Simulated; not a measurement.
`C[SiH](Cl)[SnH3]` + `CC(=O)O` → `CC(=O)[O][SnH3]` + `C[SiH2]Cl`  (cleavage of the Sn–Si bond)

Calculated with an electronic-structure code (gas phase, PBE0-D4/def2-TZVP geometries, no zero-point term in ΔE). CBS: MP2 limit from def2 TZ/QZ plus the TZ coupled-cluster correction, frozen cores. DFT in def2-TZVPP. HSE06 is defined as in plane-wave codes. def2 core potentials past Kr. For Sn outer-core shells are correlated without core-valence functions, which leaves a few kJ/mol of doubt a bond. One conformer a species, not always the lowest. Close contacts that the SMILES don't draw, and that count in the energies: Sn···O 2.65 Å in `CC(=O)[O][SnH3]`.

**Question.** Is it downhill or uphill in electronic energy at CCSD(T)/CBS, and by how much? (Estimate.)

**Answer.** The calculation gave: Downhill: ΔE = -25.4 kJ/mol.

**Question.** What do these levels give: LDA (SPW92), HSE06-D4, ωB97M-V, PBE-QIDH, PBE, r2SCAN, HSE06, BHLYP, MP2/def2-TZVPP, CCSD(T)/def2-TZVPP, HF/def2-QZVPP, HF/CBS(def2)? (Estimate.)

**Answer.** The calculation gave: LDA (SPW92) -6.7, HSE06-D4 -8.0, ωB97M-V -23.1, PBE-QIDH -17.6, PBE -9.9, r2SCAN -22.2, HSE06 -9.1, BHLYP -25.3, MP2/def2-TZVPP -24.7, CCSD(T)/def2-TZVPP -25.1, HF/def2-QZVPP -35.4, HF/CBS(def2) -35.8 kJ/mol.

**Question.** What do rigid-rotor, harmonic-oscillator terms from PBE0-D4/def2-TZVP frequencies (298.15 K, 1 bar) make of the CCSD(T)/CBS value? (An estimate is asked.)

**Answer.** The calculation gave: ΔZPE = -6.5 kJ/mol, ΔH = -33.3 kJ/mol, ΔS = -14 J/(mol·K), ΔG = -29.1 kJ/mol.

Largest T1 diagnostic among the species: 0.016.

From BLYP to BHLYP (50 % exact exchange), in def2-TZVPP and without D4, ΔE moves by −3.0 kJ/mol. In def2-TZVPP, CCSD(T) changes the Hartree–Fock value by +7.7 kJ/mol (the triples alone add −1.6 kJ/mol) and MP2 changes it by +8.0 kJ/mol.

Wall-clock times of runs on species here (8 to 11 atoms): PBE0-D4/def2-TZVPP single point (4 runs), 1.1 to 4.2 s each; B97M-V/def2-TZVPP single point (4 runs), 3.1 to 12 s each; wB97M-V/def2-TZVPP single point (4 runs), 3.6 to 15 s each; PBE0-D4/def2-TZVP relaxation (4 runs), 17 to 70 s each; PBE0-D4/def2-TZVP vibrational analysis (4 runs), 43 s to 3.2 min each; CCSD(T)/def2-TZVPP single point (4 runs), 15 s to 4.5 min each. They ran on 2 to 4 threads of Arm Neoverse V1 or Arm Neoverse V2 (where recorded). Some hosts were shared, so the times are rough. The program was a development build.
